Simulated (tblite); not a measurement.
Species: C₇H₆N₃ (doublet state).
SMILES with atom numbers: `[CH2:1]=[CH:2]/[N:3]=[C:4]/[c:5]1[cH:6][n:7][cH:8][cH:9][n:10]1` (hydrogens: H11, H12 on C1; H13 on C2; H14 on C6; H15 on C8; H16 on C9)

Geometry (GFN2-xTB, Å), atoms numbered from 1 in this order:
```
atom  x, y, z in Å
C1     3.9009   -0.0087    0.2827
C2     2.9608   -0.9634    0.2430
N3     1.6703   -0.7283    0.0050
C4     0.5215   -0.5028    0.2329
C5    -0.7815   -0.1439    0.1844
C6    -1.1261    1.2473    0.0891
N7    -2.3613    1.6465    0.0750
C8    -3.3270    0.7204    0.1608
C9    -3.0089   -0.6288    0.2706
N10   -1.7749   -1.0783    0.2895
H11    3.6518    1.0339    0.1977
H12    4.9342   -0.2679    0.4102
H13    3.2096   -2.0158    0.3025
H14   -0.3548    2.0009    0.0189
H15   -4.3431    1.0822    0.1445
H16   -3.7791   -1.3844    0.3492
```

Level: GFN2-xTB in tblite, geometry and Hessian alike; calculated harmonic values, unscaled, isolated species. Against measured fundamentals such values can be off by several per cent, at times by over 20. One conformer, not necessarily the lowest. Open shells enter through the occupations alone, without spin polarisation, and single modes of such species can be off by tens of per cent.

Harmonic wavenumbers (cm⁻¹): 50.1, 62.4, 85.7, 132.6, 145.1, 204.8, 360.2, 388.9, 413.5, 459.0, 512.5, 603.1, 605.3, 679.9, 744.7, 761.1, 786.9, 837.1, 891.9, 924.9, 961.5, 978.7, 1084.8, 1100.0, 1143.9, 1201.3, 1246.3, 1258.3, 1290.0, 1357.8, 1381.5, 1414.0, 1450.0, 1528.2, 1584.0, 2215.2, 3039.2, 3056.8, 3062.0, 3089.9, 3127.3, 3170.5.

A = 4977, B = 628.8, C = 559.4 MHz; mass 132.056 u (most abundant isotopes); point group C1, symmetry number 1; spin multiplicity 2.

Zero-point energy?

Half the sum of the wavenumbers: 24695 cm⁻¹ = 70.61 kcal/mol.

Entropy at 350 K, 1 bar (ideal gas, RRHO, classical rotation)?

Translation 41.37, rotation 30.08, vibration 33.00, spin (R ln 2) 1.38: S = 105.8 cal/(mol K).

And Cp and H(350 K) − H(0)?

Cp = 40.75 cal/(mol K), of which vibrations give 32.81 (their classical limit is 42 R = 83.5); H(350 K) − H(0) = 8.66 kcal/mol without the zero-point energy, 5.88 from vibrations.

How do the functions run with temperature in this model?

```csv
T (K),S (cal/(mol K)),Cp (cal/(mol K)),H − H(0) (kcal/mol),G − H(0) (kcal/mol),ln q(vib)
150,80.2,22.4,2.35,-9.68,3.21
250,93.7,31.6,5.04,-18.39,5.72
298.15,99.7,36.1,6.67,-23.05,6.90
400,111.5,44.9,10.81,-33.81,9.36
600,132.4,57.9,21.18,-58.26,14.06
900,158.3,69.5,40.45,-102.01,20.61
```

q(vib) and H(0) count from the zero-point level.

Which modes carry the vibrational entropy at 350 K?

50.1 cm⁻¹: 5.13; 62.4 cm⁻¹: 4.70; 85.7 cm⁻¹: 4.07; 132.6 cm⁻¹: 3.22; 145.1 cm⁻¹: 3.04; 204.8 cm⁻¹: 2.39 cal/(mol K); the other 36 give 10.46 together.

Hindered rotation and anharmonicity are outside this model. Other conformers, if any are populated, would add a mixing term that is left out. The structure is chiral; the term R ln 2 for an equal mix with its mirror image is left out.

The run took 0.54 s on Arm Neoverse V1, one thread, no GPU (shared host). This covers the Hessian and the dipole derivatives.
